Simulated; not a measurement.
The numbers below are computed, except where a source is named.
Kr3+, configuration [Ar] 3d10 4s2 4p3.

Code: a radial shooting solver on a logarithmic mesh with Libxc functionals. Model: Dirac Kohn-Sham, PBE, spin-unpolarised, spherical densities, finite nucleus; open shells are shared between the two j in proportion to 2j + 1; Fermi nuclear charge, rms radius 4.1884 fm.

Energy parts (hartree):
total: -2787.64217
kinetic: 2862.80560
electron-nucleus: -6687.65621
Hartree: 1132.56849
exchange-correlation: -95.36006

Orbitals (lengths in bohr, moments of r in powers of bohr; r(max) is where P^2 peaks):
\begin{tabular}{lrrr}
orbital & occ. & eigenvalue (hartree) & r(max) \\ \hline
1s1/2 & 2 & -521.6424 & 0.02708 \\
2s1/2 & 2 & -69.98471 & 0.1543 \\
2p1/2 & 2 & -63.39161 & 0.1211 \\
2p3/2 & 4 & -61.41296 & 0.1244 \\
3s1/2 & 2 & -11.18200 & 0.4670 \\
3p1/2 & 2 & -8.85271 & 0.4573 \\
3p3/2 & 4 & -8.56128 & 0.4661 \\
3d3/2 & 4 & -4.50127 & 0.4094 \\
3d5/2 & 6 & -4.45316 & 0.4121 \\
4s1/2 & 2 & -2.17150 & 1.301 \\
4p1/2 & 1 & -1.61404 & 1.434 \\
4p3/2 & 2 & -1.58123 & 1.459 \\
4d3/2 & 0 & -0.81824 & 1.956 \\
4d5/2 & 0 & -0.81515 & 1.965 \\
5s1/2 & 0 & -0.74590 & 3.167 \\
\end{tabular}

The highest occupied level is 4p3/2 at -43.027 eV. The electron density at the nucleus is 4.943e+04 e/bohr^3.

Run time: the run behind this needed 0.14 s of wall time on one thread (processor not recorded).
